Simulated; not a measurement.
Results of a calculation; reference values are marked as such.
Effect of the nuclear size on neutral oganesson, [Rn] 5f14 6d10 7s2 7p6. Code: a radial shooting solver on a logarithmic mesh with Libxc functionals. Model: Dirac Kohn-Sham, PBE, spin-unpolarised, spherical densities, finite nucleus; Fermi nuclear charge, rms radius 6.14 fm. The rms radius is varied about that value; shifts are against it.

rms radius (fm)  total energy shift (eV)  density at nucleus (e/bohr^3)  1s1/2 shift (meV)  2s1/2 shift (meV)  6s1/2 shift (meV)  6p1/2 shift (meV)  7s1/2 shift (meV)  7p1/2 shift (meV)  7p3/2 shift (meV)
5.1168                             -1580                      7.416e+07            -542000            -125000               -726               -141               -128              -17.3               5.00
5.6321                              -778                       6.69e+07            -267000             -61400               -357              -69.6              -62.7              -8.54               2.47
6.1352                                 0                      6.103e+07              0.000              0.000              0.000              0.000              0.000              0.000              0.000
6.669                                821                      5.579e+07             282000              64700                376               73.7               66.0               9.05              -2.62
7.172                               1590                      5.159e+07             546000             125000                727                143                128               17.6              -5.08

Slopes of the eigenvalues against <r^2> in GHz/fm^2, as finite differences over the two radii next to the reference (eigenvalue slopes, not the field-shift constants of lines): 1s1/2 1.04e+07, 2s1/2 2390000, 6s1/2 13900, 6p1/2 2720, 7s1/2 2440, 7p1/2 333, 7p3/2 -96.4.

Timing: 5 timed runs behind this needed 0.3 to 0.32 s of wall time each (median 0.3 s), on one thread (processor not recorded).
